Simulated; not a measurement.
Input:

Input:
```yaml
crystal:
  periodic: [false, false, false]
  atoms:
    - {symbol: C, position_ang: [1.95175584, -0.26242693, 0.41894449]}
    - {symbol: C, position_ang: [0.61317886, -0.78121442, 0.02456042]}
    - {symbol: C, position_ang: [-0.54965067, -0.03216470, -0.13423340]}
    - {symbol: C, position_ang: [-0.53231760, 1.46198034, 0.09876252]}
    - {symbol: C, position_ang: [-1.73309521, -0.63880957, -0.50558319]}
    - {symbol: H, position_ang: [2.30684136, -0.74265017, 1.33812670]}
    - {symbol: H, position_ang: [2.70337791, -0.48439979, -0.34746815]}
    - {symbol: H, position_ang: [1.95411012, 0.81388319, 0.58440006]}
    - {symbol: H, position_ang: [0.54180817, -1.84917779, -0.15585247]}
    - {symbol: H, position_ang: [-1.51939510, 1.89083202, -0.06774321]}
    - {symbol: H, position_ang: [0.16867983, 1.96185720, -0.57311265]}
    - {symbol: H, position_ang: [-0.22966570, 1.70242870, 1.12017181]}
    - {symbol: H, position_ang: [-2.64420562, -0.07115401, -0.63295146]}
    - {symbol: H, position_ang: [-1.78077829, -1.70580765, -0.68027566]}
basis:
  gaussian:
    orbitals: cc-pVDZ
magnetization: {spin_polarized: true, initial_magnetization: 1}
correlation: {method: ccsd_t, electrons: outside_noble_gas}
```

Problem. Which total energy does the run end on?

Solution. -195.31317 Eh (CCSD(T)/cc-pVDZ). The basis has 115 functions.

It need not be the lowest isomer of its formula.

The determinant is spin-contaminated: <S^2> is 0.95 against 0.75 for a pure state.
